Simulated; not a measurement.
Two isomers of AlClH6Si2: A = `[AlH2][SiH2][SiH2]Cl`, B = `[AlH2][SiH]([SiH3])Cl`.

Isolated molecules relaxed with PBE0-D4/def2-TZVP; ΔE leaves out vibrations. CCSD(T)/CBS adds triple-zeta CCSD(T) − MP2 to the extrapolated MP2 energy (def2 sets, frozen cores). Functionals use def2-TZVPP. B3LYP here is the variant with VWN-RPA as its local correlation; programs differ in this. Each species was taken in one conformer, which may not be the lowest. Close contacts that the SMILES don't draw, and that count in the energies: Cl···Al 2.53 Å in `[AlH2][SiH2][SiH2]Cl`.

Task: Which is lower in electronic energy at CCSD(T)/CBS, and by how much? (Estimate.)

Result: Computed: A, by 29.1 kJ/mol.

Task: Give E(B) − E(A) in kJ/mol with ωB97M-V, PBE0-D4, B3LYP, B2PLYP, BLYP-D4, HF/def2-TZVPP, CCSD(T)/def2-TZVPP. (Best estimate.)

Result: the program gave: ωB97M-V 34.5, PBE0-D4 32.4, B3LYP 19.6, B2PLYP 24.0, BLYP-D4 24.1, HF/def2-TZVPP 7.8, CCSD(T)/def2-TZVPP 29.6. None reverses the order clearly.

Largest T1 diagnostic: 0.012.

The D4 term adds +4.9 kJ/mol with B3LYP and +2.3 kJ/mol with PBE0; it sums over pairs of atoms, weighted by their polarisabilities, and B3LYP, whose exchange is more repulsive, gets the larger term. At CCSD(T), def2-SVP lies +5.9 kJ/mol from the extrapolated value and def2-TZVPP +0.5 kJ/mol.

Wall times of runs on species here (10 atoms): BLYP-D4/def2-TZVPP single point (2 runs), 3.4 to 3.9 s each; PBE0-D4/def2-TZVPP single point (2 runs), 5.5 to 6.5 s each; PBE0-D4/def2-TZVP relaxation (2 runs), 33 s to 3.1 min each; CCSD(T)/def2-TZVPP single point (2 runs), 6.7 to 8.1 min each. They ran on 2 threads of Arm Neoverse V1 or Arm Neoverse V2. The hosts were shared, so the times are rough. The program was a development build.
